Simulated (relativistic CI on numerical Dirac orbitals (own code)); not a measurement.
## What each ingredient does to the levels of Fl⁸⁵⁺

Base calculation: Dirac-Coulomb-Breit CI, orbitals from a KLI potential per configuration, model QED (radiative potential, 1s self-energy scaled to tabulated hydrogen-like ionisation energies up to Z = 110 and extrapolated), unscaled Slater integrals.

CI space (outside the closed core [Ar]): 3d10 4s, 3d10 4p, 3d10 4d, 3d10 4f, 3d10 5s, 3d10 5p, 3d9 4s2, 3d10 5d, 3d10 5f, 3d9 4p2, 3d10 5g, 3d8 4s 4p2, 3d9 4s 4p, 3d9 4p 4d, 3d10 6s, 3d8 4s 4d2. Levels of other configurations are missing.

The lowest level and the first level of each name with at least 55 % of one term (blank where a level has no safe partner in the second run):

```csv
Level,Base (eV),Shift (eV)
3d10 4s 2S_1/2,0.00,0.00
3d10 4p 2P°_1/2,212.53,-55.88
3d10 4p 2P°_3/2,1303.51,-1146.86
3d10 4d 2D_3/2,1597.18,-1178.62
3d10 4d 2D_5/2,1789.28,-1370.72
3d10 4f 2F°_5/2,2084.35,-1369.18
3d10 4f 2F°_7/2,2146.56,-1431.39
3d10 5s 2S_1/2,3458.91,-730.85
3d10 5p 2P°_1/2,3562.50,-754.90
3d9 4s2 2D_5/2,4025.16,+1481.39
3d10 5p 2P°_3/2,4083.13,-1275.53
3d10 5d 2D_3/2,4226.04,-1289.73
3d10 5d 2D_5/2,4321.32,-1385.00
3d10 5f 2F°_5/2,4454.39,-1383.16
```

At this charge energies of transitions that change n are usually good to better than 1 %, and those within a shell (Δn = 0) to a few per cent.

Question: One thing was changed in a second run, which moved the levels as shown. Which?
A. Breit term removed
B. valence Slater integrals scaled by 0.9
C. QED terms removed
D. configuration mixing switched off
E. non-relativistic limit

Answer: E. Non-relativistic limit. Without relativity the fine structure collapses and s electrons lose their extra binding.

LS names give the leading component of a level, which can be under half, so a name can repeat, a term be missing and a line seem to break the LS rules.

Time and hardware: of two timed runs behind this, the shorter needed 0.87 s of wall time and the longer 1.7 s, on one thread (processor not recorded).
